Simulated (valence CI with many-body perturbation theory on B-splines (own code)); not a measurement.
E1 line list for Pa86+

Method: valence CI with perturbative core correlation (CI+MBPT): three valence electrons over a frozen Dirac-Fock core [He], radial functions for each j: 11 s, 11 p, 10 d, 8 f, 5 g, 2 h, with the one-electron correlation potential Σ1, the two-electron term Σ2, the three-electron term Σ3, Breit, model QED; selected CI, second order for the rest, scaled by the run's own slope (own B-spline code, finite nucleus).

The last digits are not significant, and no measured levels were compared; by estimate large intervals hold to a few tenths of a per cent, small ones and those within an open d or f shell to about a per cent.

Lines 101 to 150 of 554 in falling wavelength, among levels below 27334 eV, chosen from the strongest by gf and those to the six lowest levels. Wavelengths and rates use the calculated energies. Electric multipoles are in the length gauge with retardation, E1 and E2 with the static RPA response of the core. Weak lines are less certain than strong ones. Lines between different terms over intervals too small for the method are left out, as are lines whose strength nearly cancels. The highest levels of a list are the least certain.

Levels are named by their leading jj configuration (3d3/2^4 stands for four electrons in 3d with j = 3/2), which in mixed levels can hold well under half, so a name can repeat and another be missing. Letters in brackets count levels of one name in rising energy.

| λ vac (Å) | Upper | Lower | A (s⁻¹) | S (a.u.) |
| --- | --- | --- | --- | --- |
| 10.08 | (2s 2p3/2 3p3/2) J=3/2 [a] | (2s 2p3/2 3s) J=3/2 [a] | 9.10e+12 | 1.84e-02 |
| 10.06 | (2p1/2 2p3/2 3p3/2) J=3/2 [a] | (2p1/2 2p3/2 3s) J=3/2 [b] | 4.53e+12 | 9.11e-03 |
| 10.05 | (2s 2p1/2 3p3/2) J=3/2 [b] | (2s 2p1/2 3s) J=1/2 [b] | 6.17e+12 | 1.24e-02 |
| 10.02 | (2p3/2^2 3p3/2) J=7/2 | (2p3/2^2 3s) J=5/2 | 1.19e+13 | 4.75e-02 |
| 10.02 | (2s 2p1/2 3p3/2) J=1/2 | (2s 2p1/2 3s) J=1/2 [b] | 9.55e+12 | 9.50e-03 |
| 10.02 | (2p1/2 2p3/2 3d3/2) J=1/2 [a] | (2p1/2 2p3/2 3p1/2) J=1/2 | 7.12e+12 | 7.07e-03 |
| 10.02 | (2p3/2^2 3p3/2) J=5/2 | (2p3/2^2 3s) J=5/2 | 6.29e+12 | 1.87e-02 |
| 10.01 | (2p1/2 2p3/2 3p3/2) J=7/2 | (2p1/2 2p3/2 3s) J=5/2 | 1.01e+13 | 3.99e-02 |
| 9.988 | (2p1/2 2p3/2 3p3/2) J=5/2 [a] | (2p1/2 2p3/2 3s) J=3/2 [a] | 1.07e+13 | 3.16e-02 |
| 9.985 | (2s 2p3/2 3p3/2) J=5/2 [b] | (2s 2p3/2 3s) J=3/2 [b] | 1.11e+13 | 3.26e-02 |
| 9.957 | (2p1/2 2p3/2 3d3/2) J=5/2 [b] | (2p1/2 2p3/2 3p1/2) J=5/2 | 2.68e+12 | 7.83e-03 |
| 9.949 | (2s 2p1/2 3d3/2) J=3/2 [b] | (2s 2p1/2 3p1/2) J=3/2 | 3.48e+12 | 6.76e-03 |
| 9.891 | (2s 2p3/2 3p3/2) J=7/2 | (2s 2p3/2 3s) J=5/2 | 1.22e+13 | 4.67e-02 |
| 9.874 | (2s 2p3/2 3p3/2) J=5/2 [a] | (2s 2p3/2 3s) J=3/2 [a] | 5.23e+12 | 1.49e-02 |
| 9.820 | (2s 2p3/2 3p3/2) J=1/2 [a] | (2s 2p3/2 3s) J=3/2 [a] | 1.05e+13 | 9.85e-03 |
| 9.804 | (2p1/2^2 3p3/2) J=3/2 | (2p1/2^2 3s) J=1/2 | 1.10e+13 | 2.05e-02 |
| 9.787 | (2p1/2 2p3/2 3p3/2) J=5/2 [b] | (2p1/2 2p3/2 3s) J=3/2 [b] | 5.88e+12 | 1.63e-02 |
| 9.782 | (2s 2p3/2 3p3/2) J=3/2 [b] | (2s 2p3/2 3s) J=3/2 [b] | 5.70e+12 | 1.05e-02 |
| 9.771 | (2s 2p1/2 3p3/2) J=3/2 [a] | (2s 2p1/2 3s) J=1/2 [a] | 1.17e+13 | 2.16e-02 |
| 9.764 | (2s 2p1/2 3p3/2) J=5/2 | (2s 2p1/2 3s) J=3/2 | 1.22e+13 | 3.36e-02 |
| 9.761 | (2s^2 3p3/2) J=3/2 | (2s^2 3s) J=1/2 | 1.28e+13 | 2.34e-02 |
| 9.742 | (2p1/2 2p3/2 3p3/2) J=3/2 [b] | (2p1/2 2p3/2 3s) J=1/2 | 4.29e+12 | 7.82e-03 |
| 9.702 | (2p1/2 2p3/2 3p3/2) J=5/2 [b] | (2p1/2 2p3/2 3s) J=5/2 | 6.14e+12 | 1.66e-02 |
| 9.693 | (2s 2p3/2 3p3/2) J=3/2 [b] | (2s 2p3/2 3s) J=1/2 | 7.27e+12 | 1.31e-02 |
| 9.693 | (2s 2p1/2 3p3/2) J=3/2 [b] | (2s 2p1/2 3s) J=3/2 | 5.91e+12 | 1.06e-02 |
| 9.652 | (2s 2p3/2 3p3/2) J=1/2 [b] | (2s 2p3/2 3s) J=1/2 | 1.05e+13 | 9.34e-03 |
| 9.637 | (2p1/2 2p3/2 3p3/2) J=3/2 [b] | (2p1/2 2p3/2 3s) J=3/2 [a] | 4.65e+12 | 8.22e-03 |
| 9.581 | (2s 2p3/2 3p3/2) J=5/2 [a] | (2s 2p3/2 3s) J=5/2 | 7.22e+12 | 1.88e-02 |
| 9.524 | (2p1/2 2p3/2 3p3/2) J=1/2 [b] | (2p1/2 2p3/2 3s) J=3/2 [b] | 1.00e+13 | 8.56e-03 |
| 5.733 | (2p1/2^2 5p1/2) J=1/2 | (2p1/2^2 4d3/2) J=3/2 | 3.06e+13 | 5.69e-03 |
| 5.730 | (2s 2p1/2 5p1/2) J=1/2 [a] | (2s 2p1/2 4d3/2) J=3/2 [a] | 3.04e+13 | 5.66e-03 |
| 5.730 | (2s^2 5p1/2) J=1/2 | (2s^2 4d3/2) J=3/2 | 3.08e+13 | 5.72e-03 |
| 5.728 | (2s 2p1/2 5p1/2) J=3/2 | (2s 2p1/2 4d3/2) J=5/2 | 2.28e+13 | 8.46e-03 |
| 5.727 | (2p1/2^2 5s) J=1/2 | (2p1/2^2 4p3/2) J=3/2 | 6.01e+13 | 1.12e-02 |
| 5.727 | (2s 2p1/2 5s) J=3/2 | (2s 2p1/2 4p3/2) J=3/2 [b] | 1.31e+13 | 4.84e-03 |
| 5.724 | (2s 2p1/2 5s) J=3/2 | (2s 2p1/2 4p3/2) J=5/2 | 4.45e+13 | 1.65e-02 |
| 5.724 | (2s 2p1/2 5s) J=1/2 [a] | (2s 2p1/2 4p3/2) J=3/2 [a] | 6.04e+13 | 1.12e-02 |
| 5.723 | (2s 2p1/2 5s) J=1/2 [b] | (2s 2p1/2 4p3/2) J=1/2 | 2.60e+13 | 4.82e-03 |
| 5.720 | (2s^2 5s) J=1/2 | (2s^2 4p3/2) J=3/2 | 6.06e+13 | 1.12e-02 |
| 5.716 | (2s 2p1/2 5s) J=1/2 [b] | (2s 2p1/2 4p3/2) J=3/2 [b] | 3.39e+13 | 6.24e-03 |
| 5.437 | (2s 2p1/2 5p3/2) J=3/2 [b] | (2s 2p1/2 4d5/2) J=5/2 [b] | 1.26e+13 | 4.01e-03 |
| 5.436 | (2p1/2^2 5p3/2) J=3/2 | (2p1/2^2 4d5/2) J=5/2 | 1.49e+13 | 4.71e-03 |
| 5.433 | (2s 2p1/2 5p3/2) J=3/2 [a] | (2s 2p1/2 4d5/2) J=5/2 [a] | 1.48e+13 | 4.69e-03 |
| 5.432 | (2s^2 5p3/2) J=3/2 | (2s^2 4d5/2) J=5/2 | 1.50e+13 | 4.74e-03 |
| 5.428 | (2s 2p1/2 5p3/2) J=5/2 | (2s 2p1/2 4d5/2) J=7/2 | 1.32e+13 | 6.25e-03 |
| 5.335 | (2s 2p1/2 5g7/2) J=5/2 | (2s 2p1/2 4f7/2) J=5/2 | 7.57e+12 | 3.40e-03 |
| 5.333 | (2s 2p1/2 5g7/2) J=7/2 [b] | (2s 2p1/2 4f7/2) J=7/2 [b] | 7.26e+12 | 4.35e-03 |
| 5.332 | (2p1/2^2 5g7/2) J=7/2 | (2p1/2^2 4f7/2) J=7/2 | 8.56e+12 | 5.12e-03 |
| 5.332 | (2s 2p1/2 5g7/2) J=7/2 [a] | (2s 2p1/2 4f7/2) J=7/2 [a] | 8.53e+12 | 5.11e-03 |
| 5.332 | (2s^2 5g7/2) J=7/2 | (2s^2 4f7/2) J=7/2 | 8.52e+12 | 5.10e-03 |

The run behind this took 60 s (wall time) on one thread of AMD EPYC 7R43 (Zen 3). The host was shared, so the time is rough.
